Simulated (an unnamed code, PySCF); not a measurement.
Al2(mu-OMe)2(Cl)4 (C2H6Al2Cl4O2), SMILES C[O][Al]([Cl])[Cl].C[O][Al]([Cl])[Cl] (of the two monomers; the molecule is their bridged dimer), neutral, multiplicity 1.

Coordinates come from a PBE-D3(BJ)/def2-SVP optimisation. The isomer is the one that the SMILES or the coordinates give; other isomers of the formula were not compared. One conformer was computed; it need not be the lowest.

Vertical ionisation energy (IE) and electron affinity (EA) in eV. Rows of orbital energies are one-electron estimates. Where ΔSCF, EOM or ADC give a negative EA the extra electron is unbound and the value depends on the basis.

```
level                                                                   IE     EA
-------------------------------------------------------------------  -----  -----
−ε(HOMO), −ε(LUMO), M06-2X/def2-SVP (PySCF)                          10.24  -0.47
−ε(HOMO), −ε(LUMO), PBE/def2-SVP (PySCF)                              7.38   1.12
ΔSCF, PBE0/def2-SVPD (unnamed code), final states of multiplicity 2 and 2  10.68  -0.29
ΔSCF, PBE/def2-SVPD (unnamed code), final states of multiplicity 2 and 2     [?]    [?]
```

Q: Complete the blanks. (The exact figures need the calculation; the answer reports its results.)

A: 
- ΔSCF, PBE/def2-SVPD (unnamed code), final states of multiplicity 2 and 2, IE: 9.87
- ΔSCF, PBE/def2-SVPD (unnamed code), final states of multiplicity 2 and 2, EA: -0.02

Q: What vertical singlet–triplet gap does ΔSCF give with PBE0/def2-SVPD (unnamed code) and with PBE/def2-SVPD (unnamed code)? (The exact figures need the calculation; the answer reports its results.)

A: 7.17 and 6.09 eV (triplet above singlet where positive).
